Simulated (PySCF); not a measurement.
One of the candidates below gave these computed data.

All candidates are C5H7ClO3.

| technique | computed result |
| --- | --- |
| 1H NMR | chemical shifts (computed TMS as zero) by class: 4.59 (1 H), 4.41 (1 H), 4.26 (1 H), 3.94 (1 H), 3.37 (1 H), 2.29 (1 H), 1.42 (1 H) ppm [GIAO PBE0/pcSseg-1] |
| 13C NMR | chemical shifts (computed TMS as zero) by class: 149.1 (1 C), 80.6 (1 C), 68.9 (1 C), 51.7 (1 C), 29.7 (1 C) ppm [GIAO PBE0/pcSseg-1] |
| Rotational structure | rotational constants A, B, C: 3.323, 0.753, 0.634 GHz [GFN2-xTB] |
| NMR, other nuclei | isotropic shieldings of nuclei other than C and H, by class: 1 (1 O), 170 (1 O), 188 (1 O), 897 (1 Cl) ppm [GIAO PBE0/pcSseg-1] |
| Dipole | 4.45 D [PBE0/pcSseg-1] |

The electronic properties come from PySCF, for the isolated species, density fitting. Levels stand in brackets. The structure is a single GFN2-xTB conformer in the gas phase; no vibrational or solvent corrections. NMR values are class means; diastereotopic atoms form classes of their own.

**Question.** Which candidate is it?
A. `CC(=O)OC(=O)CCCl`
B. `O=C1OCC[C@H](CCl)O1`
C. `C=C(Cl)COC(=O)OC`

**Answer.** B. It is `O=C1OCC[C@H](CCl)O1`. Numbering: `[O:1]=[C:2]1[O:3][CH2:4][CH2:5][C@H:6]([CH2:7][Cl:8])[O:9]1`. Its formula, C5H7ClO3, gives 2 degrees of unsaturation: 1 ring and 1 π bond in the structure found. 5 carbons fall into 5 classes; from least to most shielded: carbonate carbon [C2] (149.1 ppm), ring sp3 carbon bound to oxygen [C6] (80.6 ppm), ring sp3 carbon bound to oxygen [C4] (68.9 ppm), sp3 C–Cl carbon [C7] (51.7 ppm), ring CH2 carbon [C5] (29.7 ppm). Hydrogen classes from least to most shielded: 1 H on an sp3 carbon bound to oxygen, C4 (4.59 ppm), 1 H on an sp3 carbon bound to oxygen, C4 (4.41 ppm), 1 H on an sp3 carbon bound to oxygen, C6 (4.26 ppm), 1 H on an sp3 C–Cl carbon, C7 (3.94 ppm), 1 H on an sp3 C–Cl carbon, C7 (3.37 ppm), 1 H on a ring CH2 carbon, C5 (2.29 ppm), 1 H on a ring CH2 carbon, C5 (1.42 ppm). The other shieldings belong to: 1 ppm, carbonate carbonyl oxygen [O1]; 170 ppm, oxygen singly bound to a carbonyl carbon [O9]; 188 ppm, oxygen singly bound to a carbonyl carbon [O3]; 897 ppm, alkyl chlorine [Cl8]. The optimised geometry has point group C1 and is an asymmetric top.

The others, at the same levels:
- `C=C(Cl)COC(=O)OC` fails: its computed 13C shifts are 162.4 (1 C), 147.1 (1 C), 118.9 (1 C), 72.0 (1 C), 56.8 (1 C) ppm, 1H shifts are 6.03 (1 H), 5.74 (1 H), 4.57 (2 H), 3.95 (3 H) ppm and rotational constant A is 4.545 GHz (against 3.323 GHz).
- `CC(=O)OC(=O)CCCl` fails: its computed 13C shifts are 171.4 (1 C), 169.5 (1 C), 44.4 (1 C), 42.5 (1 C), 24.2 (1 C) ppm, 1H shifts are 3.75 (2 H), 2.69 (2 H), 2.12 (3 H) ppm and rotational constant A is 4.477 GHz (against 3.323 GHz).

Each candidate is one conformer, not necessarily the lowest. The conformers computed, where there is a choice (atom-mapped SMILES and torsion angles):
- `[CH2:1]=[C:2]([Cl:3])[CH2:4][O:5][C:6](=[O:7])[O:8][CH3:9]`: C1–C2–C4–O5 0°, C2–C4–O5–C6 180°, C4–O5–C6–O7 0°, O5–C6–O8–C9 180°
- `[CH3:1][C:2](=[O:3])[O:4][C:5](=[O:6])[CH2:7][CH2:8][Cl:9]`: C1–C2–O4–C5 180°, C2–O4–C5–O6 0°, O4–C5–C7–C8 180°, C5–C7–C8–Cl9 180°

The conformers of `O=C1OCC[C@H](CCl)O1` aren't listed.

Time and hardware: 4 timed runs behind this (inputs of 16 atoms) needed 33 s to 1.7 min of wall time each, on one thread of Arm Neoverse N1 (where recorded). Some hosts were shared, so the times are rough.
